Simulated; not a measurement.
Consider the redistribution: `CC(C)[NH][Hf]([Cl])([Cl])[Cl]` + `[NH2][InH][Cl]` → `[NH2][Hf]([Cl])([Cl])[Cl]` + `CC(C)[NH][InH][Cl]`.

Computed with an electronic-structure code on PBE0-D4/def2-TZVP structures; ΔE is electronic, products minus reactants. CCSD(T)/CBS adds triple-zeta CCSD(T) − MP2 to the extrapolated MP2 energy (def2 sets, frozen cores). DFT in def2-TZVPP. Elements past krypton have def2 core potentials. For Hf, In outer-core shells are correlated without core-valence functions, which leaves a few kJ/mol of doubt a bond. Each species was taken in one conformer, which may not be the lowest.

`CC(C)[NH][Hf]([Cl])([Cl])[Cl]`:

Z-matrix (Å, degrees):
```
Hf
Cl 1 2.337
N 1 1.992 2 104.6
Cl 1 2.348 2 111.7 3 -118.4
Cl 1 2.348 2 111.7 3 118.3
C 1 3.177 2 124.1 3 0.7
H 1 2.599 2 84.0 3 0.3
C 6 1.520 1 122.2 2 69.9
C 6 1.518 1 82.8 2 -179.3
H 6 1.099 1 119.9 2 -72.7
H 8 1.093 6 111.2 1 -85.2
H 8 1.093 6 110.7 1 154.9
H 8 1.093 6 110.3 1 34.8
H 9 1.095 6 110.8 1 -61.6
H 9 1.094 6 111.4 1 59.9
H 9 1.091 6 110.6 1 179.4
```

`[NH2][InH][Cl]`:

Z-matrix (Å, degrees):
```
N
In 1 1.995
H 1 1.008 2 118.5
H 1 1.007 2 121.6 3 -144.3
Cl 2 2.339 1 109.2 3 -17.1
H 2 1.693 1 131.5 3 168.1
```

`[NH2][Hf]([Cl])([Cl])[Cl]`:

```xyz
7

N     1.117   -0.017    0.620
Hf   -0.621    0.027   -0.358
Cl   -1.537    2.146   -0.004
Cl   -0.175   -0.459   -2.600
Cl   -2.031   -1.629    0.514
H     1.874   -0.665    0.447
H     1.373    0.598    1.381
```

`CC(C)[NH][InH][Cl]`:

Z-matrix (Å, degrees):
```
C
C 1 1.515
H 1 1.091 2 111.0
H 1 1.096 2 110.6 3 -119.2
H 1 1.094 2 111.3 3 120.1
C 2 1.523 1 110.9 3 58.1
N 2 1.447 1 110.6 3 -177.6
H 2 1.102 1 107.3 3 -59.2
H 6 1.094 2 110.2 1 60.1
H 6 1.094 2 111.2 1 -60.4
H 6 1.093 2 110.9 1 179.6
In 7 1.991 2 130.5 1 -9.1
H 7 1.010 2 113.3 1 -178.8
Cl 12 2.346 7 106.1 2 -173.5
H 12 1.690 7 135.3 2 9.0
```

```
                        species  ωB97X-V energy (Eh)
`CC(C)[NH][Hf]([Cl])([Cl])[Cl]`          -1602.64488
               `[NH2][InH][Cl]`           -706.87664
    `[NH2][Hf]([Cl])([Cl])[Cl]`          -1484.69580
           `CC(C)[NH][InH][Cl]`           -824.82229
```

Work out ΔE.

ΔE = (-1484.69580) + (-824.82229) − (-1602.64488) − (-706.87664) = 0.00343 Eh = +9.0 kJ/mol. CCSD(T)/CBS gives +7.1 kJ/mol.

Largest T1 diagnostic among the species: 0.014.

In def2-TZVPP, CCSD(T) changes the Hartree–Fock value by +6.8 kJ/mol (the triples alone add +1.3 kJ/mol) and MP2 changes it by +8.8 kJ/mol. The D4 term adds +3.9 kJ/mol with B3LYP and +2.7 kJ/mol with PBE0; it sums over pairs of atoms, weighted by their polarisabilities, and B3LYP, whose exchange is more repulsive, gets the larger term.

B3LYP here is the variant with VWN-RPA as its local correlation; programs differ in this.

Wall times of runs on species here (6 to 16 atoms): PBE0-D4/def2-TZVPP single point (4 runs), 4 to 12 s each on 2 to 5 threads, plus one NVIDIA H100 GPU for 2 of the runs; wB97X-V/def2-TZVPP single point (4 runs), 7 to 16 s each on 2 to 5 threads, plus one NVIDIA H100 GPU for 2 of the runs; CCSD(T)/def2-TZVPP single point (4 runs), 25 s to 3.5 min each on 2 to 5 threads, plus one NVIDIA H100 GPU for 2 of the runs; PBE0-D4/def2-TZVP relaxation (4 runs), 36 to 61 s each on 2 to 5 threads, plus one NVIDIA H100 GPU for 2 of the runs; PBE0-D4/def2-TZVP vibrational analysis (3 runs), 2.1 to 3.8 min each on 2 to 5 threads, plus one NVIDIA H100 GPU for one of the runs. They ran on AMD EPYC 7R13 or Arm Neoverse V1 (where recorded). Some hosts and some GPUs were shared, so the times are rough. The program was a development build.
